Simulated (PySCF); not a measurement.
C2H10N2Si, singlet, at a GFN2-xTB geometry.

Here is a job for PySCF.
```python
from pyscf import gto, scf, dft

mol = gto.Mole()
mol.atom = '''
    Si    0.02191455   -0.53967867    0.65169805
    N    -1.08824551    0.42763061   -0.23523175
    C    -2.50922438    0.18851065   -0.23670993
    N     1.55590556    0.15777411    0.30348224
    C     2.06687769    0.31991335   -1.03667907
    H    -0.04351249   -0.49766748    2.12002192
    H    -0.22873541   -1.90911750    0.17590845
    H    -0.87700446    1.41278138   -0.30253277
    H    -3.01229915    0.61639951    0.63891938
    H    -2.96366222    0.61234537   -1.13523088
    H    -2.68401358   -0.88511855   -0.23229376
    H     2.29684231   -0.05484065    0.95281944
    H     2.56385077   -0.58299019   -1.41068107
    H     1.23770319    0.55147642   -1.70005590
    H     2.78448705    1.14385601   -1.06806703
'''
mol.basis = 'def2-sv(p)'
mol.verbose = 4
mol.max_memory = 1800
mol.build()

mf = dft.RKS(mol)
mf.xc = 'camb3lyp'
mf = mf.density_fit(auxbasis='def2-universal-jkfit')
mf.kernel()
```

Task: What does this run give for the total energy, dipole moment, HOMO energy, number of basis functions, nuclear repulsion energy?

Result: 
| Property | Value |
|---|---|
| total energy | -480.895700 Ha |
| dipole moment | 0.66 D |
| HOMO energy | -7.79 eV |
| number of basis functions | 94 |
| nuclear repulsion energy | 247.8034 Eh |

Task: Roughly what does it cost on one core?

Result: about 16 core-seconds (a rough figure).
